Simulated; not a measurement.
F II, 8 electrons, occupied as 2s2 2p4 3s2 (not the ground configuration).

Method: scalar-relativistic Kohn-Sham, LDA (Slater exchange, Perdew-Wang correlation), spin-unpolarised, spherical densities, point nucleus; computed with a radial shooting solver on a logarithmic mesh with Libxc functionals.

Energy parts (hartree):
total: -42.95029
kinetic: 42.67996
electron-nucleus: -108.16442
Hartree: 28.00213
exchange-correlation: -5.46795

Orbitals (lengths in bohr, moments of r in powers of bohr; r(90%) holds 90 % of the orbital's charge):
orbital  occ.  eigenvalue (hartree)  r(90%)   <r^4>
2s          2              -2.97614    1.27   1.095
2p          4              -2.44102    1.19  0.8734
3s          2              -0.47488    4.09   117.3

The highest occupied level is 3s at -12.922 eV. The density falls to 0.001 e/bohr^3 at r = 4.22 bohr.

The calculation behind this needed 0.05 s on one thread (processor not recorded).
